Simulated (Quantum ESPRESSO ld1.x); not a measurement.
Input file for ld1.x (Quantum ESPRESSO 7.5):

```
 &input
    atom='Am',
    iswitch=1,
    rel=1,
    lsd=1,
    dft='SLA-VWN',
    config='[He] 2s1',
    verbosity='high',
    prefix='ld1',
    max_out_wfc=37,
    file_charge='ld1.rho',
 /
```

It prints, in part:

```
     Program LD1 v.7.5 starts

     --------------------------- All-electron run ----------------------------

     scalar relativistic calculation

     atomic number is 95.00
     dft =SLA-VWN   lsd =1 sic =0 latt =0  beta=0.20 tr2=1.0E-14
     Exchange-correlation= SLA-VWN
                           (   1   2   0   0   0   0   0)
     mesh =2145 r(mesh) =  99.29777 a.u. xmin = -8.00 dx = 0.00800
     1 Ry =  13.60569312 eV, c = 137.03599908

     n l     nl                  e(Ry)          e(Ha)          e(eV)
     1 0     1S 1( 1.00)  -10232.422927076   -5116.211463538-139219.2062505
     2 0     2S 1( 1.00)   -2609.167782404   -1304.583891202 -35499.5361538
     1 0     1S 2( 1.00)  -10229.190711567   -5114.595355784-139175.2297182
     2 0     2S 2( 0.00)   -2597.727871191   -1298.863935595 -35343.8882325

     final scf error:  6.2E-15 reached in  15 iterations

     Etot =  -23434.112765 Ry,  -11717.056383 Ha, -318837.346896 eV
     Total magnetization:    1.00 Bohr mag.

     Ekin =   32179.786370 Ry,   16089.893185 Ha,  437828.298112 eV
     Encl =  -55875.327352 Ry,  -27937.663676 Ha, -760222.557100 eV
     Eh   =     413.926576 Ry,     206.963288 Ha,    5631.757964 eV
     Exc  =    -152.498359 Ry,     -76.249179 Ha,   -2074.845871 eV
```

Run on one thread of a shared host, so times are rough (Intel(R) Xeon(R) Processor @ 2.60GHz): 0.58 s of CPU time, 0.68 s wall, 15 iterations on 2145 mesh points.
